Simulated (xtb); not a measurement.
Cl4Fe, charge -1, sextet, geometry from GFN2-xTB (such geometries of metal compounds can be far from the true shape).

Here is a job for xtb.
```
$ xtb mol.xyz --gfn 1 --chrg -1 --uhf 5 --json

# file mol.xyz
5

Fe    -0.00000000    -0.00000000    -0.00000000
Cl     1.71855113    -0.56358205    -1.20848796
Cl     0.65566275     0.46239914     2.02182572
Cl    -0.95592471     1.74942799    -0.87016982
Cl    -1.41828916    -1.64824508     0.05683206
```

**Question.** What does this run give for the partial charges in atom order, total energy?

**Answer.** 
```
Property                                                                     Result
-----------------------------  ----------------------------------------------------
partial charges in atom order  Fe1 0.07, Cl2 -0.27, Cl3 -0.27, Cl4 -0.27, Cl5 -0.27
total energy                                                            -20.3385 Eh
```
